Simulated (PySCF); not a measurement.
Cartesian coordinates in Å; atom numbers follow the order of the lines, from 1:
```xyz
30

Cu    0.5378    0.5951   -0.0257
O     2.4292    1.0661   -0.4082
C     2.8604    2.2353   -0.4868
C     4.3665    2.3702   -0.7807
F     4.9332    1.1910   -0.9755
F     4.9878    2.9686    0.2395
F     4.5721    3.1167   -1.8692
C     2.1557    3.4368   -0.3333
C     0.7828    3.4715   -0.0496
C     0.1563    4.8714    0.0963
F    -1.1491    4.7982    0.2967
F     0.3698    5.6023   -1.0013
F     0.7022    5.5244    1.1254
O    -0.0008    2.5138    0.1055
H     2.6931    4.3788   -0.4426
C    -0.4470   -0.9343    0.1289
N    -1.1088   -1.8921    0.2104
C    -1.9312   -3.0620    0.2922
C    -1.1528   -4.1334    1.0577
C    -3.2177   -2.6848    1.0300
C    -2.2335   -3.5192   -1.1365
H    -0.9131   -3.7901    2.0743
H    -1.7607   -5.0464    1.1316
H    -0.2141   -4.3783    0.5405
H    -3.8694   -3.5669    1.1070
H    -3.7598   -1.8950    0.4904
H    -2.9952   -2.3251    2.0447
H    -1.3055   -3.7620   -1.6736
H    -2.7651   -2.7342   -1.6933
H    -2.8668   -4.4174   -1.1078
```

Averaged over atoms made equivalent by symmetry, fast rotation or ring inversion, isolated molecule, a single conformation, non-relativistic Hamiltonian. Shieldings: GIAO PBE0/pcSseg-1 (pcSseg-2 on Cu); PBE0-D3(BJ)/def2-SVP structure; PySCF 2.14.0 with density-fitted response routines.

Chemical shifts δ = σref − σ; ¹³C (σ = 184.41 ppm), ¹H (σ = 31.27 ppm) vs TMS; H2O for ¹⁷O (σ = 334.56 ppm); ¹⁹F (σ = 177.25 ppm) vs CFCl3; NH3 for ¹⁵N (σ = 265.67 ppm), all at this level.

```tsv
atoms	nucleus	count	δ (ppm)
H15	¹H	1	5.82
C8	¹³C	1	94.9
N17	¹⁵N	1	?
C16	¹³C	1	145.2
C18	¹³C	1	?
C3/C9	¹³C	2	183.8
C4/C10	¹³C	2	123.7
H22/H23/H24/H25/H26/H27/H28/H29/H30	¹H	9	1.53
F5/F6/F7/F11/F12/F13	¹⁹F	6	?
O2/O14	¹⁷O	2	365.4
C19/C20/C21	¹³C	3	32.4
```

Task: Complete the table.

Result: 
- C18: 53.3 ppm, carbon bonded to 3 C, N
- F5/F6/F7/F11/F12/F13: -88.9 ppm, fluorine bonded to C
- N17: 207.2 ppm, nitrogen bonded to 2 C

Shifts are as computed, not scaled to solution data. Of 1313 compounds with measured shifts, 239 miss one by over three times the rms of a fit or turn the order of signals round; such compounds aren't used in these exercises. The averaged F atoms aren't alike in the static structure (σ from 258 to 280 ppm); the average presumes fast exchange among these sites. Unscaled 19F shifts against computed CFCl3 carry errors that often reach 10 to 50 ppm. Unscaled 17O shifts of doubly bonded oxygen tend to come out too high, by tens of ppm or more. Experimental scales use liquid or dissolved standards, which lie at an offset from isolated NH3 (liquid NH3: subtract about 20 ppm) and H2O (liquid H2O: subtract about 36 ppm). Unscaled 15N shifts of sp2 nitrogen come out 20 to 40 ppm too high even then.

The PBE0/pcSseg-1 Cu:pcSseg-2 NMR shielding run behind this (30 atoms in its input) took 3 min of wall time on 2 threads of Intel Xeon 6975P-C, with a peak memory of 4.1 GiB. The host was shared, so the time is rough.
